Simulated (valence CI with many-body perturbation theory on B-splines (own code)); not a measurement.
## E1 transitions of Bh III

Method: configuration interaction combined with many-body perturbation theory (CI+MBPT): five valence electrons over a frozen Dirac-Fock core [Rn] 5f14, radial functions for each j: 7 s, 7 p, 8 d, 6 f, 4 g, 1 h, with the one-electron correlation potential Σ1 (screened to all orders), the two-electron term Σ2, the three-electron term Σ3, Breit, model QED; selected single and double excitations, second order for the rest, scaled by the run's own slope (own B-spline code, finite nucleus).

No measured levels were compared; by estimate terms of the open shell hold to 2 to 4 % of their energy, and close levels can change places; different configurations can be misplaced against each other by 1,000 to 8,000 cm⁻¹. Among the levels kept, up to 2400 cm⁻¹ of a level comes from second order outside the variational space, and about a tenth of that is noise between levels of different J, which matters for small intervals.

Lines 101 to 150 of 589 in falling wavelength, among levels below 93959 cm⁻¹, chosen from the strongest by gf and those to the six lowest levels. Wavelengths and rates use the calculated energies, so an error of 2000 cm⁻¹ moves a line at 191.7 nm by 3.8 % and its rate by three times that or more. Electric multipoles are in the length gauge, E1 and E2 with the static RPA response of the core. Weak lines are less certain than strong ones. Lines between different terms over intervals too small for the method are left out, as are lines whose strength nearly cancels. Where a level lies close to another of its J and parity, the split of strength between their lines is uncertain. The highest levels of a list are the least certain.

Levels are named by their leading jj configuration (3d3/2^4 stands for four electrons in 3d with j = 3/2), which in mixed levels can hold well under half, so a name can repeat and another be missing. Letters in brackets count levels of one name in rising energy.

```csv
λ vac (nm),Upper,Lower,A (s⁻¹),log gf,Branch %
191.7,(6d3/2^2 6d5/2 7s 7p1/2) J=7/2 [e],(6d3/2^2 6d5/2^2 7s) J=5/2 [b],1.03e+07,-1.34,2.1
191.4,(6d3/2^2 6d5/2^2 7p1/2) J=5/2 [c],(6d3/2^2 6d5/2^2 7s) J=7/2 [b],2.44e+07,-1.09,4.2
191.4,(6d3/2 6d5/2^2 7s 7p1/2) J=5/2 [a],(6d3/2^2 6d5/2^2 7s) J=7/2 [a],2.15e+07,-1.15,6.5
191.2,(6d3/2^2 6d5/2^2 7p1/2) J=3/2 [a],(6d3/2^2 6d5/2 7s^2) J=3/2,2.75e+07,-1.22,5.6
191.2,(6d3/2 6d5/2^2 7s 7p1/2) J=9/2 [b],(6d3/2^2 6d5/2^2 7s) J=11/2 [b],1.55e+07,-1.07,4.9
191.1,(6d3/2 6d5/2^2 7s 7p1/2) J=7/2 [c],(6d3/2^2 6d5/2^2 7s) J=9/2 [c],1.50e+07,-1.18,3.7
191.0,(6d3/2 6d5/2^2 7s 7p1/2) J=11/2,(6d3/2^2 6d5/2^2 7s) J=11/2 [b],6.58e+06,-1.36,2.0
190.1,(6d3/2^2 6d5/2 7s 7p3/2) J=9/2,(6d3/2^2 6d5/2^2 7s) J=7/2 [e],8.57e+06,-1.33,1.2
190.1,(6d3/2^2 6d5/2^2 7p1/2) J=7/2 [a],(6d3/2^3 6d5/2 7s) J=7/2 [b],1.78e+07,-1.11,6.0
189.8,(6d3/2 6d5/2^2 7s 7p1/2) J=7/2 [b],(6d3/2^2 6d5/2^2 7s) J=5/2 [b],1.64e+07,-1.15,3.8
189.8,(6d3/2^2 6d5/2^2 7p1/2) J=5/2 [a],(6d3/2^2 6d5/2 7s^2) J=5/2 [a],2.33e+07,-1.12,6.1
189.3,(6d3/2^2 6d5/2 7s 7p1/2) J=7/2 [c],(6d3/2^3 6d5/2 7s) J=7/2 [a],1.34e+07,-1.24,8.9
189.2,(6d3/2^2 6d5/2^2 7p1/2) J=5/2 [a],(6d3/2^2 6d5/2 7s^2) J=3/2,2.65e+07,-1.07,7.0
188.8,(6d3/2^3 6d5/2 7p1/2) J=3/2,(6d3/2^4 6d5/2) J=5/2,1.06e+08,-0.64,18.9
188.6,(6d3/2 6d5/2^2 7s 7p1/2) J=7/2 [a],(6d3/2^2 6d5/2^2 7s) J=7/2 [a],2.67e+07,-0.94,7.9
188.5,(6d3/2^2 6d5/2 7s 7p1/2) J=7/2 [d],(6d3/2^3 6d5/2^2) J=5/2 [a],2.09e+07,-1.05,6.8
188.2,(6d3/2 6d5/2^2 7s 7p1/2) J=7/2 [b],(6d3/2^2 6d5/2^2 7s) J=9/2 [b],2.02e+07,-1.07,4.7
188.1,(6d3/2 6d5/2^2 7s 7p1/2) J=7/2 [c],(6d3/2 6d5/2^2 7s^2) J=7/2,3.86e+07,-0.79,9.6
187.7,(6d3/2 6d5/2^2 7s 7p1/2) J=3/2 [b],(6d3/2^2 6d5/2^2 7s) J=5/2 [b],5.84e+07,-0.91,14.4
187.7,(6d3/2^3 7s 7p1/2) J=1/2,(6d3/2^3 7s^2) J=3/2,1.24e+07,-1.88,1.7
187.5,(6d3/2^2 6d5/2 7s 7p1/2) J=3/2 [a],(6d3/2^4 7s) J=1/2,6.85e+06,-1.84,20.1
187.5,(6d3/2^3 7s 7p3/2) J=5/2 [a],(6d3/2 6d5/2^2 7s^2) J=3/2,2.44e+07,-1.11,2.4
187.4,(6d3/2^2 6d5/2^2 7p1/2) J=9/2 [d],(6d3/2^2 6d5/2^2 7s) J=9/2 [c],3.21e+07,-0.77,8.5
187.1,(6d3/2^3 6d5/2 7p3/2) J=5/2,(6d3/2^2 6d5/2^2 7s) J=3/2 [a],2.42e+07,-1.12,3.1
186.8,(6d3/2^2 7s^2 7p3/2) J=5/2,(6d3/2^2 6d5/2^2 7s) J=3/2 [c],1.83e+07,-1.24,2.0
186.7,(6d3/2^2 6d5/2 7s 7p1/2) J=5/2 [d],(6d3/2^3 6d5/2 7s) J=3/2 [b],1.77e+07,-1.26,2.7
186.7,(6d3/2 6d5/2^2 7s 7p1/2) J=7/2 [a],(6d3/2^2 6d5/2^2 7s) J=9/2 [a],2.08e+07,-1.06,6.1
186.4,(6d3/2^2 6d5/2 7s 7p1/2) J=9/2 [b],(6d3/2^3 6d5/2 7s) J=7/2 [a],1.11e+08,-0.24,72.0
186.3,(6d3/2^2 6d5/2^2 7p1/2) J=7/2 [b],(6d3/2^3 6d5/2 7s) J=5/2 [b],6.11e+07,-0.59,20.2
186.3,(6d3/2^2 6d5/2^2 7p1/2) J=7/2 [c],(6d3/2^2 6d5/2^2 7s) J=7/2 [a],2.47e+07,-0.99,7.3
186.2,(6d3/2^2 6d5/2^2 7p1/2) J=13/2,(6d3/2^2 6d5/2^2 7s) J=11/2 [a],8.15e+07,-0.23,34.7
186.1,(6d3/2^2 6d5/2^2 7p1/2) J=5/2 [c],(6d3/2 6d5/2^2 7s^2) J=3/2,2.59e+07,-1.09,4.5
185.8,(6d3/2^2 6d5/2 7s 7p1/2) J=3/2 [b],(6d3/2^3 6d5/2 7s) J=5/2 [a],1.28e+07,-1.58,4.6
185.8,(6d3/2 6d5/2 7s^2 7p1/2) J=9/2,(6d3/2^2 6d5/2^2 7s) J=7/2 [c],9.98e+06,-1.29,3.9
185.4,(6d3/2^2 6d5/2 7s 7p1/2) J=5/2 [c],(6d3/2^4 6d5/2) J=5/2,4.76e+07,-0.83,36.3
184.7,(6d3/2^2 6d5/2 7s 7p3/2) J=9/2,(6d3/2^2 6d5/2^2 7s) J=7/2 [d],1.30e+07,-1.18,1.8
184.6,(6d3/2 6d5/2^2 7s 7p1/2) J=7/2 [d],(6d3/2 6d5/2^2 7s^2) J=7/2,5.00e+07,-0.69,11.2
184.5,(6d3/2 6d5/2^2 7s 7p1/2) J=3/2 [b],(6d3/2 6d5/2^2 7s^2) J=3/2,2.50e+07,-1.29,6.2
184.5,(6d3/2^2 6d5/2^2 7p1/2) J=9/2 [d],(6d3/2 6d5/2^2 7s^2) J=7/2,4.58e+07,-0.63,12.1
184.5,(6d3/2^2 6d5/2^2 7p1/2) J=7/2 [c],(6d3/2^2 6d5/2^2 7s) J=9/2 [a],1.62e+07,-1.18,4.8
184.3,(6d3/2^3 7s 7p3/2) J=7/2,(6d3/2^2 6d5/2^2 7s) J=5/2 [a],1.20e+07,-1.31,1.3
184.1,(6d3/2 6d5/2^2 7s 7p1/2) J=9/2 [a],(6d3/2^2 6d5/2^2 7s) J=7/2 [b],4.55e+07,-0.64,10.6
183.9,(6d3/2^2 6d5/2 7s 7p1/2) J=9/2 [d],(6d3/2^3 6d5/2 7s) J=7/2 [c],7.28e+07,-0.43,15.5
183.6,(6d3/2^2 6d5/2^2 7p1/2) J=3/2 [a],(6d3/2^2 6d5/2^2 7s) J=1/2 [a],4.15e+07,-1.08,8.5
183.4,(6d3/2^2 7s^2 7p1/2) J=5/2,(6d3/2^3 7s^2) J=3/2,1.92e+07,-1.24,39.5
183.4,(6d3/2^2 6d5/2 7s 7p1/2) J=7/2 [b],(6d3/2^3 6d5/2 7s) J=5/2 [a],9.17e+07,-0.43,60.4
183.3,(6d3/2^2 6d5/2^2 7p1/2) J=11/2 [a],(6d3/2^2 6d5/2^2 7s) J=9/2 [a],5.74e+07,-0.46,27.9
183.3,(6d3/2^2 6d5/2^2 7p1/2) J=1/2 [a],(6d3/2^2 6d5/2^2 7s) J=1/2 [a],6.12e+07,-1.21,18.0
183.2,(6d3/2^3 7s 7p1/2) J=1/2,(6d3/2^3 6d5/2 7s) J=3/2 [a],2.01e+07,-1.69,2.7
183.1,(6d3/2^2 6d5/2 7s 7p1/2) J=11/2,(6d3/2^3 6d5/2 7s) J=9/2,5.70e+07,-0.46,56.8
```

**Question.** How does gf follow from A for the line at 184.1 nm?

**Answer.** gf = 1.4992 × (2J+1)_upper × A / σ², with σ = 54321 cm⁻¹ and 2J+1 = 10: gf = 0.231.

Cost: the run behind this took 13 min of wall time on one thread of Intel Xeon at 2.3 GHz. The host was shared with other jobs, which can slow a run.
